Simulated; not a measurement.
Ionisation ladder of protactinium, from Pa LXXXIX to Pa XCI. Each ion is in the ground configuration listed by NIST, and IE = E(next ion) - E(this ion), with E = 0 for the bare nucleus. Calculated with a radial shooting solver on a logarithmic mesh with Libxc functionals: scalar-relativistic Kohn-Sham, PBE, spin-unpolarised, spherical densities, point nucleus; without spin polarisation the odd electron is poorly described.

Pa LXXXIX: configuration [He] 2s1; E (hartree) -10585.7371; IE, Delta-SCF (eV) 32071; -e(HOMO) (eV) 31881; HOMO 2s; IE, NIST (eV) 31972; kind theory; error (eV) +99.8
Pa XC: configuration [He]; E (hartree) -9407.1347; IE, Delta-SCF (eV) 127199; -e(HOMO) (eV) 126352; HOMO 1s; IE, NIST (eV) 126305; kind theory; error (eV) +894.6
Pa XCI: configuration 1s1; E (hartree) -4732.6425; IE, Delta-SCF (eV) 128782; -e(HOMO) (eV) 128034; HOMO 1s; IE, NIST (eV) 128507; kind theory; error (eV) +274.8

Reference values: NIST Atomic Spectra Database (exp. = measured, semi-emp. = semi-empirical, theory = theoretical value adopted there). Errors are taken from the NIST values before rounding. The ionisation energy per charge of the ion left behind rises most, in proportion, at Pa XC ([He]), from 360.35 to 1413.3 eV. Spin polarisation and multiplet splitting are left out, so open shells lie too high by an amount that depends on their filling. Nuclear size, the Breit interaction and QED, all absent here, shift the 1s and 2s values of heavy ions.

Beside tabulated values, note that scalar-relativistic runs lack spin-orbit coupling.

Cost: 3 timed runs behind this took 0.02 to 0.03 s of wall time each, on one thread (processor not recorded).
